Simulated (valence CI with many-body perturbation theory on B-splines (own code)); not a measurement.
**Ra67+: magnetic and hyperfine properties of the levels**

Calculated by relativistic CI+MBPT: three valence electrons over a frozen Dirac-Fock core [Ar], radial functions for each j: 9 s, 9 p, 10 d, 8 f, 5 g, 3 h, 1 i, with the one-electron correlation potential Σ1, the two-electron term Σ2, the three-electron term Σ3, Breit, model QED; selected CI, second order for the rest (own B-spline code, finite nucleus).

The last digits are not significant, and no measured levels were compared; by estimate large intervals hold to a few tenths of a per cent, small ones and those within an open d or f shell to about a per cent. The list stops below the first excitations out of the core. Only levels of the ground parity were solved; by the run's estimate the other parity begins above the list, which can be wrong where configurations are misplaced.

A/g_I is the dipole constant over the nuclear g factor μ/I (μ in nuclear magnetons, uniformly magnetised nucleus), B/Q the quadrupole constant per barn. Both hold the static response of the core; the bare values leave it out. Large factors of s and p1/2 electrons are usually good to 5 to 10 %; those of open d and f shells near neutrality can be off by tens of per cent, and small factors of p3/2, d and f electrons come from cancelling terms and can be off by a factor of two or in sign, in half-filled shells by more. B is blank for J = 1/2, where it vanishes, and for nearly pure S terms. Energies count from the lowest level.

Levels are named by their leading jj configuration (3d3/2^4 stands for four electrons in 3d with j = 3/2), which in mixed levels can hold well under half, so a name can repeat and another be missing. Letters in brackets count levels of one name in rising energy.

```csv
Level,E (eV),g,A/g_I (MHz),A/g_I bare,B/Q (MHz/b),B/Q bare
(3d3/2^3) J=3/2,0.00,0.745,202000,202000,-136000,-137000
(3d3/2^2 3d5/2) J=5/2 [a],156.73,1.051,114000,114000,-73000,-73600
(3d3/2^2 3d5/2) J=3/2,164.21,1.143,91300,92400,-18500,-18600
(3d3/2^2 3d5/2) J=9/2,167.89,1.015,130000,131000,152000,152000
(3d3/2^2 3d5/2) J=7/2,169.21,1.021,126000,127000,63100,63300
(3d3/2^2 3d5/2) J=1/2,170.97,1.763,-94600,-90300,,
(3d3/2^2 3d5/2) J=5/2 [b],202.01,1.194,77900,79300,237000,238000
```

The run behind this took 28 s on one thread of Arm Neoverse V2. The host was shared with other jobs, which can slow a run.
